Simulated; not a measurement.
Species: Cm3+. Configuration: [Rn] 5f7 (the NIST ground configuration).

All-electron calculation, Dirac Kohn-Sham, LDA (Slater exchange, Perdew-Wang correlation), spin-unpolarised, spherical densities, point nucleus; open shells are shared between the two j in proportion to 2j + 1; speed of light set to 205.554 atomic units (1.5 times the physical value, a model run). Program: a radial shooting solver on a logarithmic mesh with Libxc functionals.

Energy parts (eV):
total: -802504.53
kinetic: 869736.23
electron-nucleus: -1963608.28
Hartree: 304219.14
exchange-correlation: -12851.62

Orbitals (lengths in bohr, moments of r in powers of bohr; r(90%) holds 90 % of the orbital's charge):
orbital  occ.  eigenvalue (eV)  r(90%)
1s1/2       2        -116651.8  0.0263
2s1/2       2        -21100.05  0.0938
2p1/2       2        -20423.56  0.0824
2p3/2       4        -18738.93  0.0882
3s1/2       2        -5417.611   0.224
3p1/2       2        -5092.808   0.216
3p3/2       4        -4704.922   0.227
3d3/2       4        -4135.918   0.203
3d5/2       6        -4040.705   0.206
4s1/2       2        -1421.914   0.466
4p1/2       2        -1271.153   0.468
4p3/2       4        -1168.531   0.489
4d3/2       4        -903.9503   0.493
4d5/2       6        -880.8447   0.500
4f5/2       6        -520.8822   0.497
4f7/2       8        -514.2461   0.501
5s1/2       2        -335.5039   0.940
5p1/2       2        -275.1910   0.982
5p3/2       4        -249.5197    1.03
5d3/2       4        -150.5099    1.16
5d5/2       6        -145.6966    1.17
6s1/2       2         -68.5337    2.09
6p1/2       2         -51.1010    2.35
6p3/2       4         -46.9187    2.48
5f5/2       3         -35.1349    1.79
5f7/2       4         -34.4244    1.81

The highest occupied level is 5f7/2 at -34.424 eV. The density falls to 0.001 e/bohr^3 at r = 3.46 bohr.

Cost: the run behind this took 0.2 s on one thread (processor not recorded).
